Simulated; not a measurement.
Results of a calculation; reference values are marked as such.
Spin polarisation of the 6d5 shell in the hassium ion Hs+. Start: [Rn] 5f14 6d(up 2.5, down 2.5) 7s2; electrons of 6d are moved from spin down to spin up, other shells keep equal spins. Level of theory: scalar-relativistic Kohn-Sham, BLYP, spin-polarised, spherical densities, point nucleus (a radial shooting solver on a logarithmic mesh with Libxc functionals).

| moment (Bohr magnetons) | E - E(0) (eV) | e(6d up) (eV) | e(6d down) (eV) | 7s down minus up (eV) | 5f down minus up (eV) |
|---|---|---|---|---|---|
| 0 | 0.000 | -13.939 | -13.939 | 0.000 | 0.000 |
| 1 | -0.131 | -14.186 | -13.664 | 0.396 | 0.111 |
| 2 | -0.521 | -14.403 | -13.366 | 0.785 | 0.221 |
| 3 | -1.165 | -14.586 | -13.048 | 1.159 | 0.331 |
| 4 | -2.054 | -14.734 | -12.717 | 1.513 | 0.439 |
| 5 | -3.176 | -14.846 | -12.373 | 1.845 | 0.546 |

At moment 5 the spin-polarisation energy is -3.176 eV and the 6d exchange splitting 2.473 eV, that is 0.495 eV per Bohr magneton; E = -I m^2/4 would give I = 0.508 eV.

Timing: 6 timed runs behind this took 0.34 s of wall time each, on one thread (processor not recorded).
